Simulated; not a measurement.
A set of 12 reactions (ligand exchange), with CCSD(T)/CBS values in kJ/mol:

| reaction | ΔE |
| --- | --- |
| `[F][SnH2][Br]` + HI → `[F][SnH2][I]` + HBr | -8.6 |
| `BC1[SiH2][Se]1` + `SBS` → `BSBS` + `C1[SiH2][Se]1` | -37.4 |
| `[SiH3]SC[SiH2]Cl` + `CNC(C)C` → `CC(C)N(C)[SiH2]Cl` + `CS[SiH3]` | -69.4 |
| `[SiH3][SiH2][InH2]` + `N[SiH2]F` → `F[SiH2]N[SiH2][SiH3]` + `[InH3]` | -2.8 |
| `C#[C][In]([Cl])[Cl]` + H–F → `[F][In]([Cl])[Cl]` + `C#C` | -16.0 |
| `CB(F)OC(C)=O` + NH₃ → `CB(N)F` + `CC(=O)O` | -12.8 |
| `C=C[SiH2]S[SiH](F)F` + `O[SiH3]` → `C=C[SiH2]O[SiH3]` + `F[SiH](F)S` | -39.5 |
| `[SiH3][NH][SnH3]` + `OC(F)(F)F` → `FC(F)(F)[O][SnH3]` + `N[SiH3]` | -35.9 |
| `N[SiH](F)[CH2][AlH2]` + `N[SiH](O)S` → `N[Si@H](F)S[Si@@H](N)O` + `[CH3][AlH2]` | -36.5 |
| `C[SiH2]BCl` + `CBN` → `CBN[SiH2]C` + `BCl` | -62.7 |
| `F[SiH](Cl)Cl` + NH₃ → `N[SiH](F)Cl` + HCl | 27.5 |
| `F[SiH2]O[SiH](F)F` + `B[SiH2]N` → `B[SiH2]N[SiH2]F` + `O[SiH](F)F` | 50.6 |

Gas-phase electronic energies from the program, PBE0-D4/def2-TZVP geometries. CBS: MP2 limit from def2 TZ/QZ plus the TZ coupled-cluster correction, frozen cores. This one scheme is used for every species. DFT in def2-TZVPP. B3LYP here is the variant with VWN-RPA as its local correlation; programs differ in this. Elements past krypton have def2 core potentials. For Br, I, In, Se, Sn outer-core shells are correlated without core-valence functions, which leaves a few kJ/mol of doubt a bond. Scalar relativity is left out up to krypton. One conformer a species, not always the lowest. Close contacts that the SMILES don't draw, and that count in the energies: Al···F 2.03 Å in `N[SiH](F)[CH2][AlH2]`.

Give the mean, mean absolute and largest difference (level minus CCSD(T)/CBS, kJ/mol) for: PBE-D4, PBE0-D4, B3LYP-D4, ωB97X-V, ωB97M-V, B2PLYP, r2SCAN, SCS-MP2/def2-TZVPP, CCSD/def2-TZVPP, CCSD(T)/def2-TZVPP, HF/def2-QZVPP, SCS-MP2/def2-QZVPP, HF/CBS(def2), MP2/CBS(def2). (Best estimate.)

The program gave:
```tsv
level	mean	mean absolute	largest
PBE-D4	1.4	8.3	18.8
PBE0-D4	1.4	5.0	12.1
B3LYP-D4	-2.5	4.0	-12.2
ωB97X-V	-1.6	3.3	-10.0
ωB97M-V	-1.3	3.3	-6.5
B2PLYP	-2.0	3.6	-8.7
r2SCAN	-0.7	4.3	-13.6
SCS-MP2/def2-TZVPP	-1.2	3.7	-8.0
CCSD/def2-TZVPP	0.0	3.6	-7.9
CCSD(T)/def2-TZVPP	0.3	2.5	7.5
HF/def2-QZVPP	-3.9	11.5	37.2
SCS-MP2/def2-QZVPP	-1.6	2.8	-8.3
HF/CBS(def2)	-3.9	11.7	37.5
MP2/CBS(def2)	-0.5	3.3	-7.5
```

The largest T1 diagnostic in the set is 0.015, for `BSBS` (customary mark 0.02).

CCSD(T)/CBS is a level of theory with its own doubt, and the functionals carry their triple-zeta basis error, so these figures describe this set and don't rank the functionals.

Wall times of runs on species here (2 to 19 atoms): PBE-D4/def2-TZVPP single point (47 runs), 0.2 to 8 s each on 2 to 4 threads, plus one NVIDIA H100 GPU for 4 of the runs; B97M-V/def2-TZVPP single point (40 runs), 0.45 to 14 s each on 2 to 4 threads, plus one NVIDIA H100 GPU for one of the runs; MP2/def2-QZVPP single point (36 runs), 3.6 to 41 s each on 2 to 4 threads, plus one NVIDIA H100 GPU for 4 of the runs; PBE0-D4/def2-TZVP vibrational analysis (39 runs), 1.2 s to 3.6 min each on 2 to 4 threads. They ran on various AMD EPYC, Arm Neoverse and Intel Xeon processors (where recorded). Some hosts and some GPUs were shared with other jobs. The program was a development build.
